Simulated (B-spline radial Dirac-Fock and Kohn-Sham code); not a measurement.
## Elastic scattering of 394 eV electrons by neutral berkelium

Level of theory: relativistic (Dirac) partial waves in the static field of the Dirac-Fock atom with Furness-McCarthy exchange, without polarisation or absorption potentials; a radial atomic solver.

```csv
θ (°),dσ/dΩ (a₀²/sr),Sherman function
0,197,0.000
0.5,196,0.000
1,191,0.000
2,175,-0.001
4,126,-0.002
8,44.2,-0.004
12,15.5,-0.003
16,8.03,0.013
24,4.77,0.053
32,2.33,0.076
45,0.134,-0.456
60,1.37,-0.012
75,0.401,0.145
90,0.160,-0.388
105,0.445,-0.231
120,0.0512,-0.243
135,0.200,0.194
150,0.0113,0.484
165,0.660,-0.040
180,1.63,0.000
```

Q: What integrated cross sections go with this distribution?

A: The total elastic cross section is 17.3 a₀², the first transport cross section 4.33 a₀² and the second, weighted with (3/2) sin²θ, 6.23 a₀². The mean deflection is ⟨1 − cos θ⟩ = 0.251, and 9.2 % of the collisions scatter beyond 90°.

On this grid of angles the cross section has minima near 45°, 90°, 120°, 150°, from interference among the few low partial waves with large phase shifts.

Phase shifts modulo π (rad) for κ = −1 to −5: 1.123, -1.335, -0.644, -0.241, 0.001.

Values without a named source are computed, but for edge energies of neutral atoms, which are taken from tables.
